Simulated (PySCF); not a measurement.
Below is a simulated gas-phase C 1s photoelectron spectrum of BEt2F, `FB(CC)CC`.

Every computed line was given a Gaussian of 0.5 eV full width at half maximum and an area set by the number of equivalent atoms; the highest printed point is 100. Level of theory: delta-SCF UKS SCAN, pcX-2 on the ionised atom, pcseg-1 elsewhere, spin-free X2C in PySCF 2.14.0.

binding energy (eV), intensity and a bar:
```
    289.5          1 
    289.6          3 #
    289.7          9 ##
    289.8         23 #######
    289.9         45 #############
    290.0         73 ######################
    290.1         94 ############################
    290.2        100 ##############################
    290.3         91 ###########################
    290.4         79 ########################
    290.5         79 ########################
    290.6         90 ###########################
    290.7        100 ##############################
    290.8         95 #############################
    290.9         74 ######################
    291.0         47 ##############
    291.1         24 #######
    291.2         10 ###
    291.3          3 #
    291.4          1
```

Q: How many maxima does the curve show, and how many computed lines lie under it?

A: The curve has 2 maxima (at 290.2 and 290.7 eV). Under it lie 2 lines from 2 inequivalent carbon sites.

Q: Decompose the envelope and assign each component. Bonds: B1–C2, B1–C9, B1–F16, C2–C3, C9–C10. Hydrogens: H4, H5 on C2; H6, H7, H8 on C3; H11, H12 on C9; H13, H14, H15 on C10.

A: 
| position (eV) | relative area | line | atoms | environment |
| --- | --- | --- | --- | --- |
| 290.16 | 2 | C 1s | C2/C9 | carbon bonded to B, C and 2 H |
| 290.74 | 2 | C 1s | C3/C10 | carbon bonded to C and 3 H |

Q: What are the centre and the root-mean-square width of the whole band?

A: The area-weighted mean of the lines is 290.45 eV. Their own spread about it is 0.29 eV (rms) and each Gaussian has σ = 0.5/2.355 = 0.21 eV; the variances add, which gives 0.36 eV.

Q: Above which line width would these two lines show one maximum?

A: Two equal Gaussians merge once their distance is under 2σ = FWHM/1.177. With 0.58 eV between them that is a full width over 0.68 eV.

Lowest listed C 1s: C2/C9, bonded to C, 2 H and B. Highest, 0.58 eV above it: C3/C10, bonded to C and 3 H.

Shake-up satellites, vibrational structure and lifetime widths aren't simulated. Topologically equivalent atoms share the value of their first member; where this conformer doesn't relate them by symmetry, their own values could differ. The structure is a single PBE0-D3(BJ)/def2-SVP conformer in the gas phase; no vibrational or solvent corrections.

The run took 53 s of wall time on Arm Neoverse N1, one thread (shared host), and the process peaked at 0.58 GiB of memory.
